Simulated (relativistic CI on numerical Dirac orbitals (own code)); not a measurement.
# No LII: computed level list

Method of calculation: Dirac-Coulomb-Breit CI, KLI orbitals optimised for each configuration, model QED (radiative potential, 1s self-energy scaled to tabulated hydrogen-like ionisation energies), unscaled Slater integrals (own radial code, finite nucleus).

Configuration list (outside the closed core [Ar] 3d10 4p6 4d10): 4s2 4f5, 4s2 4f4 5s, 4s2 4f4 5p, 4s2 4f3 5s2, 4s 4f6, 4s2 4f3 5s 5p, 4s2 4f3 5p2, 4s2 4f4 6s. Levels of other configurations are missing.

```
No.  Configuration  Term     J  E (cm⁻¹)   %  Lifetime (s)  jj configuration (%)
 41        4s2 4f5   4D°   7/2    477002  24      8.97e-06  4f5/2^3 4f7/2^2 (86)
 42        4s2 4f5   4G°   5/2    481066  40      4.56e-06  4f5/2^3 4f7/2^2 (93)
 43        4s2 4f5   2H°  11/2    484689  38      1.01e-05  4f5/2^3 4f7/2^2 (94)
 44        4s2 4f5   4H°   7/2    492035  32      1.81e-05  4f5/2^3 4f7/2^2 (93)
 45        4s2 4f5   2D°   3/2    492043  28      9.49e-06  4f5/2^3 4f7/2^2 (96)
 46        4s2 4f5   2H°  11/2    500181  34      1.23e-05  4f5/2^3 4f7/2^2 (93)
 47        4s2 4f5   2G°   9/2    502061  25      2.79e-05  4f5/2^3 4f7/2^2 (87)
 48        4s2 4f5   2D°   5/2    505427  35      1.68e-05  4f5/2^3 4f7/2^2 (96)
 49        4s2 4f5   4G°   7/2    505722  28      6.75e-06  4f5/2^3 4f7/2^2 (88)
 50        4s2 4f5   2I°  13/2    507674  30      1.37e-05  4f5/2^3 4f7/2^2 (93)
 51        4s2 4f5   4P°   1/2    537807  50      4.19e-06  4f5/2^3 4f7/2^2 (96)
 52        4s2 4f5   4D°   3/2    540066  32      3.37e-06  4f5/2^3 4f7/2^2 (85)
 53        4s2 4f5   2H°   9/2    544811  20      4.37e-06  4f5/2^3 4f7/2^2 (84)
 54        4s2 4f5   4I°  13/2    550398  21      6.00e-06  4f5/2^3 4f7/2^2 (72)
 55        4s2 4f5   6P°   7/2    550940  36      8.40e-06  4f5/2^3 4f7/2^2 (76)
 56        4s2 4f5   4I°  11/2    562367  20      4.40e-06  4f5/2^2 4f7/2^3 (50)
 57        4s2 4f5   4K°  17/2    566693  45      2.41e-05  4f5/2^3 4f7/2^2 (79)
 58        4s2 4f5   6H°  15/2    571813  36      3.41e-06  4f5/2^2 4f7/2^3 (86)
 59        4s2 4f5   2H°   9/2    583418  29      1.91e-05  4f5/2^3 4f7/2^2 (83)
 60        4s2 4f5   6H°  13/2    587464  23      3.63e-06  4f5/2^2 4f7/2^3 (65)
 61        4s2 4f5   4I°  11/2    587783  22      3.50e-06  4f5/2^2 4f7/2^3 (55)
 62        4s2 4f5   4F°   5/2    595806  32      2.42e-06  4f5/2^2 4f7/2^3 (87)
 63        4s2 4f5   4K°  15/2    597594  30      9.89e-06  4f5/2^3 4f7/2^2 (58)
 64        4s2 4f5   4H°   7/2    597995  28      2.16e-06  4f5/2^2 4f7/2^3 (86)
 65        4s2 4f5   4M°  19/2    605747  61      5.32e-06  4f5/2^2 4f7/2^3 (98)
 66        4s2 4f5   4G°   9/2    606182  22      3.09e-06  4f5/2^2 4f7/2^3 (74)
 67        4s2 4f5   4K°  17/2    606272  37      4.81e-06  4f5/2^2 4f7/2^3 (85)
 68        4s2 4f5   4F°   7/2    611011  23      7.88e-06  4f5/2^3 4f7/2^2 (63)
 69        4s2 4f5   4D°   5/2    611836  32      6.96e-06  4f5/2^3 4f7/2^2 (69)
 70        4s2 4f5   2H°  11/2    614347  33      1.88e-05  4f5/2^3 4f7/2^2 (85)
```

Energies count from the lowest computed level; ° marks odd parity; lifetimes are radiative, by E1, M1, E2, M2 decay to levels of this space only. Filled j subshells are mostly left out of the jj labels.

The mean weight of the leading LS term, summed over parents, in these 30 levels is 32 %, and that of the leading jj configuration (from the same eigenvectors) 82 %, so jj coupling describes them better and the LS labels are nominal.

At this charge energies of transitions that change n are usually good to better than 1 %, and those within a shell (Δn = 0) to a few per cent.

LS names give the leading component of a level, which can be under half, so a name can repeat, a term be missing and a line seem to break the LS rules.

Run time: the calculation behind this took 2.1 s of wall time on one thread (processor not recorded).
